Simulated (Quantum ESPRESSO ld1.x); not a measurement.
Values are calculated unless marked as measured or tabulated.
Species: the mendelevium ion Md71+. Configuration: [Ar] 3d10 4s2. Code: ld1.x of Quantum ESPRESSO 7.5. Model: Dirac Kohn-Sham, relativistic LDA (MacDonald-Vosko exchange, VWN5 correlation), spin-unpolarised, spherical densities, point nucleus.

Normalised radial functions P(r) = r R(r) (large component), r in bohr:

r,4p1/2
0.00144,0.1444
0.002048,0.1956
0.002911,0.2683
0.004173,0.3735
0.005934,0.5155
0.008437,0.6991
0.01209,0.9105
0.0172,1.0723
0.02445,1.0439
0.03477,0.6217
0.04983,-0.3096
0.07085,-1.3062
0.1007,-1.3515
0.1444,0.2836
0.2053,2.1503
0.292,2.0699
0.4151,0.7270
0.595,0.0737
0.8461,0.0016

4p1/2 (empty): eigenvalue -5736.5 eV, 2 radial nodes at r = 0.0449, 0.138 bohr, <r> = 0.241 bohr, 90 % of the charge inside 0.347 bohr.

Timing: the calculation behind this took 0.7 s (wall time) on one thread of Intel Xeon at 2.6 GHz. The host was shared with other jobs, which can slow a run.
